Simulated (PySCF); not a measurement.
PySCF was given this input:
```python
from pyscf import gto, scf, dft

mol = gto.M(
    atom='''
C    -3.129799   -0.307117    0.279314
C    -1.965751   -0.392913    0.563883
C    -0.609507   -0.503165    0.915421
C     0.381652   -0.053291    0.142165
Cl    2.033262   -0.197677    0.589922
Cl    0.111939    0.712298   -1.371987
H    -4.146218   -0.232387    0.031194
H    -0.381760   -0.977253    1.859208
''',
    basis='sto-3g',
    charge=0,
    spin=0,
    verbose=4,
    max_memory=1800,
)

mf = dft.RKS(mol)
mf.xc = 'pbe'
mf = mf.density_fit(auxbasis='def2-universal-jkfit')
mf.kernel()
```

Problem. Estimate the nuclear repulsion energy that DF-PBE/STO-3G (PySCF) returns for this input.

Solution. 298.2299 Eh

Problem. What is the computed dipole moment (DF-PBE/STO-3G)?

Solution. 1.39 D

Problem. What is the computed Mulliken (on the basis functions themselves) charges in atom order (DF-PBE/STO-3G)?

Solution. C1 -0.11, C2 -0.03, C3 -0.09, C4 0.02, Cl5 -0.03, Cl6 -0.02, H7 0.13, H8 0.13

Problem. What is the computed HOMO-LUMO gap (DF-PBE/STO-3G)?

Solution. 4.44 eV
